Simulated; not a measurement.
Values are calculated unless marked as measured or tabulated.
These are the eigenvalues of the occupied orbitals of an atom or ion with whole-number occupations (eV). Level of theory: scalar-relativistic Kohn-Sham, PBE, spin-polarised, spherical densities, finite nucleus; Fermi nuclear charge, rms radius of each element as measured or else 0.836 A^(1/3) + 0.57 fm (a radial shooting solver on a logarithmic mesh with Libxc functionals).

| orbital | eigenvalue |
|---|---|
| 1s up | -107770.5 |
| 1s down | -107756.4 |
| 2s up | -24742.14 |
| 2s down | -24732.01 |
| 2p up | -21916.62 |
| 2p down | -21902.29 |
| 3s up | -9946.812 |
| 3s down | -9901.448 |
| 3p up | -9127.153 |

Which element is it, and in what charge state? The configuration may be excited. Open shells, if any, are filled with parallel spins first.

Answer. Z = 87, francium, charge +72: Fr72+ in [Ne] 3s2 3p3. The list shows which subshells hold electrons but not how many an open one holds; the 1s level, -3960.5 hartree, gives Z - s = 89.0 by -(Z - s)^2/2, which with screening and relativity narrows Z to a few neighbours, and the depths of the outer levels then fix element, charge and occupations together.

Cost: the run behind this needed 5.3 s of wall time on one thread (processor not recorded).
